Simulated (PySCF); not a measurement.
A TDDFT job was run through a driver script with this input:

```
{"job": {"kind": "uv", "xc": "wB97X-D", "basis": "def2-SVPD", "nstates": 8, "ntriplets": 3}, "charge": 0, "multiplicity": 1}
C     -1.239674    -1.466128     0.368838
Si    -0.258680     0.092569    -0.088211
C     -0.832709     1.617445     0.883994
F     -0.613631     0.394854    -1.645583
Ge     2.059458    -0.208351    -0.001416
H     -2.310087    -1.299309     0.288736
H     -0.983618    -2.288224    -0.294356
H     -1.027684    -1.783547     1.385494
H     -1.882033     1.830725     0.702525
H     -0.701128     1.477196     1.952734
H     -0.261780     2.495655     0.593798
H      2.743735    -0.377825    -1.321555
H      2.499720    -1.404540     0.787760
H      2.807433     0.919007     0.645102
```

Method used: PySCF 2.14.0, density-fitted response routines, TDDFT wB97X-D/def2-SVPD, vertical, gas phase, core orbitals frozen in the response. Job line and output are in the format of a driver script around the code.

(1) Give the output without the SCF cycles.

Answers

(1) 
```
converged SCF energy = -2547.5784403137

Static polarisability (au): isotropic 82.658, principal 71.268 82.451 94.254

Singlet excitations
state   eV       nm        f      main configurations
  1   6.8936    179.9   0.03645   H->L 0.81, H->L+1 0.14
  2   7.5524    164.2   0.06099   H->L+2 0.89
  3   7.7357    160.3   0.01561   H-1->L 0.82, H-1->L+1 0.12
  4   7.8583    157.8   0.13637   H->L+1 0.80, H->L 0.14
  5   8.3822    147.9   0.00752   H-3->L 0.65, H-2->L+2 0.17
  6   8.4825    146.2   0.13377   H->L+3 0.60, H-2->L 0.13, H->L+4 0.11
  7   8.6131    143.9   0.07694   H-1->L+2 0.79, H-2->L 0.11
  8   8.6415    143.5   0.16137   H-1->L+1 0.62, H-1->L+3 0.13, H-1->L 0.09

Triplet excitations (Tamm-Dancoff, eV): 6.1789 6.7623 7.4602
```

Isolated species at its GFN2-xTB geometry, gas phase. The wB97X-D/def2-SVPD calculation is non-relativistic and has no spin–orbit coupling, an omission that weighs most on germanium.

H and L stand for HOMO and LUMO.

The pairwise dispersion term of wB97X-D wasn't added to the energies; at a given geometry it leaves orbitals and properties as they are.

Time and hardware: the TDDFT wB97X-D/def2-SVPD run behind this (14 atoms in its input) took 79 s of wall time on one thread of Arm Neoverse N1, with a peak memory of 0.84 GiB. The host was shared with other jobs.
